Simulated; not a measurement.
Geometry (Å), basis def2-TZVPD:
```xyz
9

C      1.96912    -0.03378    -0.12649
C      0.81106    -0.26551     0.08310
C     -0.55304    -0.56052     0.35015
O     -1.41501     0.60208    -0.31444
H      3.00128     0.16507    -0.31263
H     -0.82390    -0.53570     1.40381
H     -0.94333    -1.43526    -0.16408
H     -0.95157     1.46231    -0.28269
H     -2.32520     0.68574     0.03054
```

Output of a run of the program:

```
WARN dft: RAYON_NUM_THREADS=4 ignored (pool sized by the plan → 4); use --threads N
Functional definition: B2GP-PLYP
integrals: 0.31 GiB planned
1329 factors; integrals over basis functions are off by at most 1.2e-3 eV
mean field: 1.00 GiB planned
mean field evaluation 1: about -5210.9210 eV, gradient 6.0e1 eV
mean field evaluation 2: about -5210.9217 eV, gradient 6.0e1 eV
mean field evaluation 4: about -5217.7451 eV, gradient 8.2e0 eV
mean field evaluation 8: about -5217.8900 eV, gradient 1.2e-1 eV
mean field evaluation 16: about -5217.8901 eV, gradient 2.3e-5 eV
mean field -5217.89010644 eV, -191.7539245986 hartree, gradient 1.8e-6 eV, S^2 0.000000; 0 other end points of the search recorded, 0 dependent functions left out
4 core orbitals not correlated
reference -5217.89021751 eV, -191.7539286805 hartree; 11, 11 occupied and 181, 181 virtual orbitals, 1329 factors
second order -21.91486471 eV of doubles, -0.00000000 eV of singles
Total energy: -5225.77956881 eV, -192.0438569931 hartree
```

Q: Write an input that produces this run.

A: Several could match; the one computed here: 
Input:
```yaml
crystal:
  periodic: [false, false, false]
  atoms:
    - {symbol: C, position_ang: [1.96912325, -0.03377675, -0.12648979]}
    - {symbol: C, position_ang: [0.81105554, -0.26550758, 0.08309716]}
    - {symbol: C, position_ang: [-0.55304095, -0.56051566, 0.35014958]}
    - {symbol: O, position_ang: [-1.41501233, 0.60208093, -0.31443698]}
    - {symbol: H, position_ang: [3.00127502, 0.16506653, -0.31263349]}
    - {symbol: H, position_ang: [-0.82389562, -0.53569568, 1.40381369]}
    - {symbol: H, position_ang: [-0.94333264, -1.43526246, -0.16407876]}
    - {symbol: H, position_ang: [-0.95157021, 1.46230547, -0.28268748]}
    - {symbol: H, position_ang: [-2.32520489, 0.68573853, 0.03054012]}
basis:
  gaussian:
    orbitals: def2-TZVPD
hamiltonian:
  xc: {name: B2GP-PLYP}
total_charge: 1
magnetization: {spin_polarized: false}
correlation: {electrons: outside_noble_gas}
```
